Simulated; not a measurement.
Species: Ce III. Configuration: [Xe] 4f1 6p1 (not the ground configuration). Method: scalar-relativistic Kohn-Sham, BLYP, spin-polarised, spherical densities, finite nucleus; open shells are filled with parallel spins first (spin-orbit coupling, left out, can overturn this in heavy ions); Fermi nuclear charge, rms radius 4.8771 fm; computed with a radial shooting solver on a logarithmic mesh with Libxc functionals.

Normalised radial functions P(r) = r R(r), r in bohr:

```
   r/bohr * 5s down, o 5p up (the largest magnitude, 0.969, reaches the edge; | marks zero, & curves that meet)
 0.001175                             o*
 0.001593                             o*
 0.002176                             o *
  0.00295                             o *
 0.003998                             o  *
 0.005418                             o  *
 0.007401                             |o  *
  0.01003                             |o  *
  0.01359                             | o *
  0.01842                             | o*
  0.02497                             | * o
  0.03411                            *|    o
  0.04623                         *   |     o
  0.06266                      *      |     o
  0.08492                       *     |  o
    0.116                            &|
   0.1572                      o      |      *
   0.2131                     o       |         *
   0.2888                          o  |  *
   0.3914                    *        |      o
   0.5347               *             |            o
   0.7246                           * |    o
   0.9821                  o          |                *
    1.331      o                      |                          *
    1.818      o                      |                    *
    2.464               o             |         *
     3.34                        o    |  *
    4.526                            o*
    6.134                             &
    8.381                             &
    11.36                             &
```

5s down: eigenvalue -56.271 eV, 4 radial nodes at r = 0.0302, 0.120, 0.315, 0.753 bohr, <r> = 1.51 bohr, 90 % of the charge inside 2.16 bohr. 5p up: eigenvalue -39.074 eV, 3 radial nodes at r = 0.107, 0.317, 0.806 bohr, <r> = 1.72 bohr, 90 % of the charge inside 2.50 bohr.

Timing: the run behind this took 0.21 s (wall time) on one thread (processor not recorded).
